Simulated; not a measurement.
Relaxed structures of C$_{2}$H$_{6}$BO (charge +1), singlet (PBE0-D4/def2-TZVP; forces vanish, vibrations not checked; lower isomers may exist, and structures with a doubtful reference or unclear bonds are left out; Å). Program: an electronic-structure code. Basis: def2-TZVPP. Cores are frozen in the correlated methods.

Question: Rank them by CCSD(T) energy, lowest first, and give each one's height above the lowest. Links in brackets join atoms within 1.22 times the sum of their covalent radii (1.1 for two metals). (An estimate is asked for; the value comes from the calculation.)
A.
C₂H₆BO ([CH3][BH][CH][OH]), total charge +1
```
10
angstrom
C -1.3216 0.6795 -0.3566
C 0.9433 -0.7364 0.1400
B 0.2031 0.5206 -0.4049
O 1.2668 -0.8452 1.3553
H -1.9133 -0.2171 -0.1809
H -1.4589 1.3427 0.5202
H -1.7035 1.2495 -1.2055
H 0.9584 1.3335 -0.8584
H 1.2249 -1.5536 -0.5385
H 1.7532 -1.6591 1.5882
```
B.
C₂H₆BO ([CH2][CH][BH][OH2]), total charge +1
```
10
angstrom
C -1.1463 0.6548 -0.3283
C 0.1235 0.4525 -0.7070
B 1.0724 -0.5116 -0.0449
O 0.7313 -0.9963 1.2976
H -1.6150 0.1433 0.5111
H -0.0201 -0.6591 1.8128
H -1.8046 1.3296 -0.8654
H 0.4843 0.9713 -1.5910
H 2.0938 -0.9822 -0.4099
H 1.2904 -1.6286 1.7768
```
C.
C₂H₆BO ([CH3][CH][BH][OH]), total charge +1
```
10
angstrom
C -1.2605 0.5560 -0.4800
C 0.1234 0.4955 -0.5267
B 0.9785 -0.7005 0.0843
O 0.8416 -0.8994 1.3891
H -1.8332 -0.2520 -0.0304
H -0.6551 1.0805 0.4761
H -1.8083 1.3489 -0.9835
H 0.6250 1.3302 -1.0212
H 1.6432 -1.3313 -0.6794
H 1.3455 -1.6281 1.7717
```
D.
C₂H₆BO ([CH3][CH2][B][OH]), total charge +1
```
10
angstrom
C -1.1623 0.5887 -0.3708
C 0.3153 0.1800 -0.5843
B 0.8689 -0.5849 0.5717
O 1.2187 -1.2076 1.5865
H -1.8052 -0.2829 -0.2531
H -1.2767 1.2355 0.4984
H -1.4890 1.1387 -1.2524
H 0.9571 1.0591 -0.7343
H 0.4329 -0.4463 -1.4793
H 1.9402 -1.6803 2.0176
```

Answer: Computed: D (0.00 kcal/mol), B (26.19 kcal/mol), C (31.76 kcal/mol), A (52.73 kcal/mol). Heights count from the lowest.

T1 diagnostic: at most 0.017. The restricted Hartree–Fock reference is unstable towards an unrestricted one at one or more of these structures.

For scale, one of the runs: CCSD(T)/def2-TZVPP, 208 basis functions, launched by `dft run in.yaml --threads 2 --pin off --events-out ev --progress --plain --max-ram 4352MiB`. The run took 98 s on 2 CPU threads of an Arm Neoverse V1 (shared host), with 2.9 GiB of host memory at its peak.
